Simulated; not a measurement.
A structure relaxed at PBE-D4/def2-SVP, charge 0, singlet:

```
atom    x (Å)    y (Å)    z (Å)
  C1   0.0419  -0.3373  -1.5068
  C2   0.6808   1.3654   0.2411
  C3   0.7466  -1.0948   0.7937
  C4  -1.4693   0.0668   0.4721
  C5   0.7865  -1.4289  -0.7114
  C6   1.4240   0.2699   1.0323
  C7   0.7211   1.0256  -1.2627
  C8  -1.4241  -0.2700  -1.0323
  C9  -0.7866   1.4289   0.7113
 C10  -0.7210  -1.0256   1.2629
 H11   0.0720  -0.5800  -2.5909
 H12   1.1706   2.3478   0.4145
 H13   1.2837  -1.8825   1.3647
 H14  -2.5263   0.1148   0.8117
 H15   1.8404  -1.5017  -1.0582
 H16   0.3186  -2.4207  -0.8947
 H17   2.4893   0.2275   0.7165
 H18   1.4199   0.5135   2.1171
 H19   1.7738   0.9965  -1.6192
 H20   0.2057   1.8188  -1.8471
 H21  -1.9779   0.5000  -1.6124
 H22  -1.9312  -1.2412  -1.2213
 H23  -1.3290   2.2291   0.1620
 H24  -0.8305   1.6933   1.7904
 H25  -1.2157  -2.0103   1.1150
 H26  -0.7633  -0.8050   2.3518
```

Give its formula and point group.

C₁₀H₁₆, a cluster cut from cubic diamond. Point group Td (tolerance 0.1 Å).

Summarise the bond lengths by kind (pairs closer than 1.2 times the sum of covalent radii, bridged metal pairs left out).

12 × C–C 1.54 Å; 16 × C–H 1.11 Å.

Run time: a run of the PBE-D4/def2-SVP relaxation behind this (26 atoms in its input) needed 9.5 s (wall time) on one NVIDIA H100 GPU, with 2 threads of AMD EPYC 7R13. The command was `dft run in.yaml --threads 2 --pin off --events-out ev --progress --plain --max-ram 32768MiB --backend cuda --devices 0, --max-vram 18GiB`. The host and GPU were shared, and the program was a development build.
